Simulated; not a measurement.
Born–Oppenheimer molecular dynamics of ClGaH$_{6}$Si (9 atoms, charge 0, multiplicity 1). It starts at the highest image of a converged band. Of that band: Neighbouring images differ by up to 1.2 eV, so the band resolves the path poorly. A vibrational analysis at the climbing image gives one clearly imaginary mode, 1278i cm⁻¹: a first-order saddle point.

Theory: RKS PBE0-D4/def2-SVP.

```json
{
 "ensemble": "NVE (velocity Verlet)",
 "time step": "0.5 fs",
 "steps asked": "200",
 "starting velocities drawn for": "100 K",
 "seed": "3415"
}
```

First frame:

```xyz
9
Properties=species:S:1:pos:R:3
Ga -0.063 -0.192 -0.025
H 0.040 0.407 1.577
H 1.294 -0.103 -0.745
Cl -2.043 0.253 -0.750
Si -0.293 -2.592 0.987
H -0.771 -3.248 -0.269
H 1.015 -3.189 1.396
H -1.309 -2.827 2.058
H -0.116 -0.744 1.549
```

Task: How far do the bonds stretch over the last three quarters of this one trajectory? (Pairs bonded in most of those frames.)

Result: 
| bond | mean (Å) | spread (Å) | shortest | longest |
| --- | --- | --- | --- | --- |
| Ga1–H3 | 1.579 | 0.033 | 1.53 | 1.63 |
| Ga1–Cl4 | 2.165 | 0.016 | 2.14 | 2.18 |
| Ga1–Si5 | 2.378 | 0.094 | 2.26 | 2.56 |
| H2–H9 | 0.769 | 0.041 | 0.71 | 0.84 |
| Si5–H6 | 1.494 | 0.022 | 1.46 | 1.53 |
| Si5–H7 | 1.496 | 0.011 | 1.48 | 1.52 |
| Si5–H8 | 1.502 | 0.019 | 1.47 | 1.53 |

Mean temperature of the second half: 1228 K. The conserved energy stayed within 0.17 meV per atom of its start (net change -0.13 meV per atom), so the integration is sound. The kinetic energy rose, since the run started high on the potential surface and went downhill. It ends in pieces (ClGaH4Si + H2), so much of that is their flight and rotation, not heat. A run of 0.1 ps of so small a system gives no equilibrium averages. The orbitals stay closed-shell, which can raise the energy where a bond breaks towards radicals; this wasn't checked here.

Time of the run: 6.4 min on 2 threads of Intel(R) Xeon(R) Platinum 8375C CPU @ 2.90GHz (Ice Lake) (shared host), peak memory 0.25 GiB.
